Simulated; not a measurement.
Start from `FC(F)(F)OBCl` and change one atom or group to get `C=C(F)C(F)(F)F`.

PBE0-D4/def2-TZVP geometries, multiplicity 1. Each molecule was computed in one conformer, which needn't be the lowest.

| property | `FC(F)(F)OBCl` |
| --- | --- |
| HOMO energy (PBE/def2-TZVPP) / eV | -8.07 |
| HOMO–LUMO gap (B3LYP/def2-TZVPP) / eV | 7.78 |
| size of the dipole moment (PBE/def2-TZVPP) / D | 0.57 |
| size of the dipole moment (B3LYP/def2-TZVPP) / D | 0.70 |
| HOMO–LUMO gap (PBE/def2-TZVPP) / eV | 5.82 |
| LUMO energy (PBE/def2-TZVPP) / eV | -2.25 |

Question: What does the change do to each property? (Estimate.)

Answer: The calculation gave: 
| property | `C=C(F)C(F)(F)F` | shift |
| --- | --- | --- |
| HOMO energy (PBE/def2-TZVPP) / eV | -7.22 | 0.85 |
| HOMO–LUMO gap (B3LYP/def2-TZVPP) / eV | 7.34 | -0.44 |
| size of the dipole moment (PBE/def2-TZVPP) / D | 1.89 | 1.32 |
| size of the dipole moment (B3LYP/def2-TZVPP) / D | 2.11 | 1.41 |
| HOMO–LUMO gap (PBE/def2-TZVPP) / eV | 5.50 | -0.32 |
| LUMO energy (PBE/def2-TZVPP) / eV | -1.72 | 0.53 |

With PBE0 the HOMO rises by 0.99 eV and the LUMO rises by 0.54 eV, so the gap narrows by about 0.45 eV. PBE moves the HOMO by 0.85 eV and ωB97M-V by 0.99 eV. Dipoles are sizes alone; their direction can turn.

B3LYP here is the variant with VWN-RPA as its local correlation; programs differ in this.

Positive LUMOs are unbound, so they and the gaps depend on the basis.

Wall-clock times of runs on species here (8 to 9 atoms): PBE0-D4/def2-TZVPP single point (2 runs), 2.5 to 3.9 s each on 2 to 4 threads; PBE0-D4/def2-TZVP vibrational analysis, 1.9 min on 4 threads. The processor was AMD EPYC 7R13 (where recorded). Some hosts were shared, and the program was a development build.
